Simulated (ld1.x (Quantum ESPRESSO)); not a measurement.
# Transferability test, PAW potential for Gd (Z = 64)

- Element: gadolinium
- Generator: ld1.x (Quantum ESPRESSO) 7.5
- Type: PAW
- Functional: PBE
- Relativity: scalar-relativistic
- Frozen core: [Kr] 4d10
- Valence charge: 18
- Reference configuration: 4f7 5s2 5p6 5d1 6s1.75 6p0 (charge +0.25)
- Partial waves: 5s (bound): rcut 2.05, rcutus 2.35 bohr; 6s (bound): rcut 2.05, rcutus 2.35 bohr; 5p (bound): rcut 2.05, rcutus 2.35 bohr; 6p (bound, empty): rcut 2.05, rcutus 2.35 bohr; 5d (bound): rcut 2.75, rcutus 3.40 bohr; 5d channel at 0.15 Ry: rcut 2.75, rcutus 3.40 bohr; 4f (bound): rcut 0.90, rcutus 1.05 bohr; 4f channel at -0.4 Ry: rcut 0.90, rcutus 1.05 bohr
- Local potential: all-electron potential smoothed inside 2.05 bohr (lloc = -1)
- Core correction: Bessel-smoothed model core inside 1.00 bohr
- Augmentation charge: BESSEL, radius 0.85 bohr

Energies are relative to the spin-unpolarised reference configuration 4f7 5s2 5p6 5d1 6s1.75 6p0; without spin polarisation the order of configurations can differ from experiment. Not all tests gave a result: test run stopped at test 5 of 7 (negative rho). The frozen-core shift is the all-electron ΔE with the core orbitals held at their reference shape minus the fully relaxed ΔE.

Its overlap operator is not positive definite in a basis up to 400 Ry (lowest eigenvalue p -0.07), so the file is unfit for use: the generalised eigenproblem breaks down once the basis is large enough, and its test numbers describe a broken file.

```tsv
valence configuration	charge	ΔE all-electron (eV)	error AE − PS (meV)	frozen-core shift (meV)
4f7 5s2 5p6 5d1 6s2 6p0	0	-1.183	-2.0	-0.4
4f7 5s2 5p6 5d1 6s1 6p0	+1	5.462	-32	+1.5
4f7 5s2 5p6 5d1 6s0 6p0	+2	17.562	+95	+4.6
4f7 5s2 5p6 5d2 6s0 6p0	+1	6.573	+135	+4.0
```

Levels in the configuration 4f7 5s2 5p6 5d1 6s2 6p0:

```
level  all-electron (eV)  pseudo (eV)
   4f             -8.697       -8.902
   5s            -49.740      -49.795
   5p            -27.264      -27.335
   5d             -2.533       -2.583
   6s             -4.126       -4.106
```

A variational frozen-core shift is positive and of second order in the change. This column holds negative values, so the frozen-core run of ld1.x carries numerical noise or an error of first order here, and the column gives no more than the rough size of the effect.

Note: ghost state, extra bound levels that the all-electron valence spectrum of the same l lacks: d at -11.0 eV (p not tested). A true bound ghost makes a file unfit for plane-wave use.

Run time: the calculation behind this took 3.6 s of wall time on one thread (processor not recorded).
